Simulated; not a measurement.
Reactions of `[SiH3]C[CH2][GeH3]`.

Calculated with an electronic-structure code (gas phase, PBE0-D4/def2-TZVP geometries, no zero-point term in ΔE). CBS: MP2 limit from def2 TZ/QZ plus the TZ coupled-cluster correction, frozen cores. This one scheme is used for every species. No spin–orbit coupling; open shells (•) take unrestricted orbitals. Elements past krypton have def2 core potentials. For Ge, In, Se outer-core shells are correlated without core-valence functions, which leaves a few kJ/mol of doubt a bond. Scalar relativity is left out up to krypton. One conformer a species, not always the lowest.

Task: Order these by ΔE at CCSD(T)/CBS, lowest first. (Best estimate.)
A. `[SiH3]C[CH2][GeH3]` → `[CH2][GeH3]`• + `[CH2][SiH3]`•
B. `[SiH3]C[CH2][GeH3]` + H₂O → `OC[CH2][GeH3]` + SiH₄
C. `[SiH3]C[CH2][GeH3]` + `FC1=N[SiH2]1` → `[GeH3][C]1=N[SiH2]1` + `FCC[SiH3]`
D. `[SiH3]C[CH2][GeH3]` + `N[SiH2]O[SiH3]` → `N[SiH2][O][GeH3]` + `[SiH3]CC[SiH3]`
E. `[SiH3]C[CH2][GeH3]` + H₂Se → `[GeH3][SeH]` + `CC[SiH3]`
F. `[SiH3]C[CH2][GeH3]` + `C[NH][InH2]` → `C[N]([GeH3])[InH2]` + `CC[SiH3]`
G. `[SiH3]C[CH2][GeH3]` → `[CH2][CH2][GeH3]`• + `[SiH3]`•
H. `[SiH3]C[CH2][GeH3]` → `CC[SiH3]` + `[GeH2]`

Result: E (-17.0 kcal/mol), F (-7.0 kcal/mol), C (+1.9 kcal/mol), D (+15.0 kcal/mol), B (+18.4 kcal/mol), H (+36.8 kcal/mol), G (+87.1 kcal/mol), A (+91.2 kcal/mol).

Largest T1 diagnostic: 0.016, for `C[NH][InH2]`.

Wall-clock times of runs on species here (3 to 14 atoms): PBE0-D4/def2-TZVP relaxation (20 runs), 0.8 to 44 s each on 2 to 4 threads, plus one NVIDIA H100 GPU for 2 of the runs; PBE0-D4/def2-TZVP vibrational analysis (16 runs), 0.8 s to 3.3 min each on 2 to 4 threads, plus one NVIDIA H100 GPU for one of the runs. They ran on various AMD EPYC and Arm Neoverse processors (where recorded). Some hosts and some GPUs were shared, and the program was a development build.
